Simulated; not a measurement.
Neutral aluminium, configuration [Ne] 3s2 3p1. Method: scalar-relativistic Kohn-Sham, r2SCAN, spin-polarised, spherical densities, finite nucleus; open shells are filled with parallel spins first; meta-GGA in the generalised Kohn-Sham scheme; Fermi nuclear charge, rms radius 3.061 fm; computed with a radial shooting solver on a logarithmic mesh with Libxc functionals.

Normalised radial functions P(r) = r R(r), r in bohr:

```
   r/bohr * 2p up, o 2p down, + 3s up (the largest magnitude, 1.24, reaches the edge; | marks zero, & curves that meet)
   0.0157                             & +
  0.02028                             |&+
   0.0262                             |&+
  0.03357                             |& +
  0.04337                             | &+
  0.05602                             |  &
  0.07236                             |  + &
  0.09348                             |  +   &
   0.1198                             | +       &
   0.1547                             +             &
   0.1999                           + |                 &
   0.2582                         +   |                      &
   0.3335                       +     |                         &
   0.4274                       +     |                          &
   0.5521                        +    |                         &
   0.7132                           + |                     &
   0.9212                             |  +            &
     1.19                             |       + &
    1.537                             |    &      +
     1.97                             | &           +
    2.545                             |&            +
    3.287                             &          +
    4.246                             &      +
    5.485                             &  +
    7.028                             &+
    9.079                             &
    11.73                             &
```

2p up: eigenvalue -71.442 eV, 0 radial nodes, <r> = 0.602 bohr, 90 % of the charge inside 1.02 bohr. 2p down: eigenvalue -71.358 eV, 0 radial nodes, <r> = 0.602 bohr, 90 % of the charge inside 1.02 bohr. 3s up: eigenvalue -8.362 eV, 2 radial nodes at r = 0.161, 0.798 bohr, <r> = 2.59 bohr, 90 % of the charge inside 3.98 bohr.

The calculation behind this needed 2.8 s of wall time on one thread (processor not recorded).
